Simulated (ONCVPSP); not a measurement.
## francium (Fr): ONCV pseudisation with PBE, fully relativistic reference atom.

- Element: francium
- Generator: ONCVPSP 4.0.1
- Type: optimised norm-conserving Vanderbilt (ONCV)
- Functional: PBE
- Relativity: fully relativistic
- Frozen core: [Xe] 4f14 5d10
- Valence charge: 9
- Reference configuration: 6s2 6p6 7s0.75 7p0.25
- Partial waves: 6s+7s: rc 2.60 bohr, ncon 5, nbas 10, qcut 4 1/bohr, 2 projectors; 6p+7p: rc 3.10 bohr, ncon 4, nbas 7, qcut 4.8 1/bohr, 2 projectors; d scattering state at 0.06 Ha: rc 2.60 bohr, ncon 3, nbas 7, qcut 4.3 1/bohr, local
- Local potential: the d channel
- Core correction: polynomial model core, fcfact 0.2

Open shells are filled in proportion to 2j + 1.

Calculated quality:

| Item | Value |
| --- | --- |
| Cutoffs needed | 6.8 Ha and 12 Ha (the cutoffs (Ha) at which the residual kinetic energy of the hardest occupied pseudo-wave falls to 1 and 0.1 mHa per electron) |
| Ghost test | no bound ghost flagged; GHOST(+) flagged for s at 297.0 eV |
| Largest excitation error | -0.1 meV (all-electron minus pseudo) for 6s2 6p6 7s0 7p1, out of 4 test configurations |
| rms error of d²Exc/dni dnj | 5.02 mHa without and 1.47 mHa with the model core |

Generation and tests took about 10 s on one core of a shared server CPU.
